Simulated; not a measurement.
Values are calculated unless marked as measured or tabulated.
Rn, configuration [Hg] 6p4 6d2 (not the ground configuration). Level of theory: Dirac Kohn-Sham, BLYP, spin-unpolarised, spherical densities, point nucleus; open shells fill j = l - 1/2 first (a radial shooting solver on a logarithmic mesh with Libxc functionals).

X-ray form factor f0, the Fourier transform of the density (f0(0) = 86):

| sin(theta)/lambda (1/angstrom) | f0 (electrons) |
|---|---|
| 0.05 | 84.120 |
| 0.1 | 80.488 |
| 0.15 | 76.437 |
| 0.2 | 72.280 |
| 0.25 | 68.247 |
| 0.3 | 64.453 |
| 0.4 | 57.631 |
| 0.5 | 51.720 |
| 0.6 | 46.626 |
| 0.8 | 38.528 |
| 1 | 32.380 |
| 1.25 | 26.327 |
| 1.5 | 21.705 |
| 2 | 16.166 |

Run time: the calculation behind this took 0.18 s (wall time) on one thread (processor not recorded).
